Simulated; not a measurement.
The bismuth ion Bi4+, 79 electrons, occupied as [Xe] 4f14 5d9 6s2 (not the ground configuration). All-electron calculation, scalar-relativistic Kohn-Sham, BLYP, spin-polarised, spherical densities, point nucleus; open shells are filled with parallel spins first (spin-orbit coupling, left out, can overturn this in heavy ions). Program: a radial shooting solver on a logarithmic mesh with Libxc functionals.

Unscreened Slater integrals over Kohn-Sham orbitals (eV). They are taken over the spin-up orbitals.

\begin{tabular}{lr}
integral & value \\ \hline
F0(6s,6s) & 12.721 \\
F0(6s,5d) & 14.869 \\
G2(6s,5d) & 3.0950 \\
F0(6s,5p) & 15.475 \\
G1(6s,5p) & 1.3263 \\
F0(5d,5d) & 20.641 \\
F2(5d,5d) & 10.900 \\
F4(5d,5d) & 7.3301 \\
F0(5d,5p) & 22.794 \\
F2(5d,5p) & 11.673 \\
G1(5d,5p) & 14.314 \\
G3(5d,5p) & 8.9497 \\
F0(5p,5p) & 25.971 \\
F2(5p,5p) & 14.034 \\
\end{tabular}

Derived for the open shells (J is the average intra-shell exchange parameter used in DFT+U). 5d: Racah B = F2/49 - 5 F4/441 = 0.1393 eV, C = 35 F4/441 = 0.5818 eV, C/B = 4.18, F4/F2 = 0.672, J = (F2 + F4)/14 = 1.302 eV.

Cost: the run behind this took 0.35 s (wall time) on one thread (processor not recorded).
